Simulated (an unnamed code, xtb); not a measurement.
One start, two levels: Sn2Br2, start arrangement: both ligands on one centre, atom Sn1.

```xyz
4

Sn    -0.0147    -0.0311    -0.0328
Sn     0.8444     1.7899     1.8841
Br    -0.5332     0.7707    -2.4403
Br    -0.2965    -2.5295     0.5890
```
Charge 0, spin multiplicity 1.

With GFN2-xTB as run in xtb 6.7.1 the first stationary point (minimum) lies 0.113 eV below the start; the network of the start is kept, and the end is planar, 3 bonds (2 Br with 1 neighbour, 1 Sn with 1 neighbour, 1 Sn with 3 neighbours); point group C2v.

Question: What does PBE0-D3(BJ)/def2-TZVP with def2 ECPs, restricted (unnamed code) give from the same start?

Answer: The same connectivity: the first stationary point (minimum) lies 0.208 eV below the start; the network of the start is kept, and the end is planar, 3 bonds (2 Br with 1 neighbour, 1 Sn with 1 neighbour, 1 Sn with 3 neighbours); point group C2v.
Bonds (Å): Sn1–Sn2 2.701, Sn1–Br3 2.488, Sn1–Br4 2.488; angles (°): Sn2–Sn1–Br3 127.4, Sn2–Sn1–Br4 127.4, Br3–Sn1–Br4 105.1. Spin–orbit coupling is left out, which matters for heavy atoms.
PBE0-D3(BJ): Another start of this set ends 1.64 eV lower at this level (three-dimensional, 5 bonds (2 Br with 2 neighbours, 2 Sn with 3 neighbours); C2v). Bonds are judged by distance (1.2 times the sum of covalent radii, 1.32 for bridging hydrogen, 1.5 where pieces are held stiffly; atoms across a flat four-ring of two O, N, S or halogen bridges, and doubly bridged s-block atoms, are not joined).
